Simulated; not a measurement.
Values are calculated unless marked as measured or tabulated.
Effect of the nuclear size on neutral radium, [Rn] 7s2. Code: a radial shooting solver on a logarithmic mesh with Libxc functionals. Model: Dirac Kohn-Sham, PBE, spin-unpolarised, spherical densities, finite nucleus; Fermi nuclear charge, rms radius 5.7211 fm. The rms radius is varied about that value; shifts are against it.

rms radius (fm)  total energy shift (eV)  density at nucleus (e/bohr^3)  1s1/2 shift (meV)  2s1/2 shift (meV)  5p1/2 shift (meV)  6s1/2 shift (meV)  6p1/2 shift (meV)  7s1/2 shift (meV)  7p1/2 (empty) shift (meV)
5.0918                             -50.9                      4.706e+06             -20000              -3220              0.527              -7.05               1.18             -0.340                      0.402
5.2062                             -41.9                      4.653e+06             -16400              -2650              0.432              -5.79              0.969             -0.279                      0.331
5.7211                                 0                      4.434e+06              0.000              0.000              0.000              0.000              0.000              0.000                      0.000
6.2875                              48.3                      4.225e+06              18900               3050             -0.486               6.67              -1.11              0.322                     -0.381
6.8768                               101                      4.036e+06              39500               6370              -1.00               13.9              -2.33              0.672                     -0.795

Slopes of the eigenvalues against <r^2> in GHz/fm^2, as finite differences over the two radii next to the reference (eigenvalue slopes, not the field-shift constants of lines): 1s1/2 687000, 2s1/2 111000, 5p1/2 -17.9, 6s1/2 243, 6p1/2 -40.5, 7s1/2 11.7, 7p1/2 (empty) -13.8.

Run times: 5 timed runs behind this needed 0.18 to 0.19 s of wall time each (median 0.18 s), on one thread (processor not recorded).
